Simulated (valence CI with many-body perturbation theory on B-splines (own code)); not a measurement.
Cn105+ in brief

Method: configuration interaction combined with many-body perturbation theory (CI+MBPT): five valence electrons over a frozen Dirac-Fock core [He], radial functions for each j: 11 s, 11 p, 10 d, 8 f, 5 g, 2 h, with the one-electron correlation potential Σ1 (screened to all orders), the two-electron term Σ2, the three-electron term Σ3, Breit, model QED; selected single and double excitations, second order for the rest, scaled by the run's own slope (own B-spline code, finite nucleus).

The last digits are not significant, and no measured levels were compared; by estimate large intervals hold to a few tenths of a per cent, small ones and those within an open d or f shell to about a per cent. Among the levels kept, up to 5000 cm⁻¹ of a level comes from second order outside the variational space, and about a tenth of that is noise between levels of different J, which matters for small intervals. The start configuration was taken from a lighter ion of the sequence.

Levels are named by their leading jj configuration (3d3/2^4 stands for four electrons in 3d with j = 3/2), which in mixed levels can hold well under half, so a name can repeat and another be missing.

Rates and lifetimes use the calculated energies. Strong lines usually hold to 10 to 20 %, long lifetimes can be off by a factor of two.

Task: What is the ground level?

Result: (2s^2 2p1/2^2 2p3/2) J=3/2, composition 50 % 2s2 2p3 2P° + 28 % 2s2 2p3 2D° + 23 % 2s2 2p3 4S°, g = 1.251.

Task: Among levels below 37356 eV, which E1 lines absorb most strongly from the ground level?

Result: to (2s^2 2p1/2^2 3d5/2) J=5/2 at 0.05325 nm, f = 0.524; to (2s^2 2p1/2 2p3/2 3d3/2) J=5/2 at 0.03662 nm, f = 0.362; to (2s 2p1/2^2 2p3/2^2) J=3/2 at 0.1037 nm, f = 0.304.

Task: What is the ionisation energy?

Result: 40608 eV.

Task: Where does the other parity begin?

Result: At (2s 2p1/2^2 2p3/2^2) J=5/2, 11750 eV.

Task: How well does LS coupling describe the low levels?

Result: Among the lowest 20 levels the leading LS term, summed over configurations, holds 61 % on average. For single configurations the figures are 61 % in LS and 100 % in jj coupling. Terms mix most in the J = 3/2 level at 22480 eV, where the leading one holds 37 %.

The calculation behind this took 44 s on one thread of AMD EPYC 9R45 (Zen 5). The host was shared with other jobs, which can slow a run.
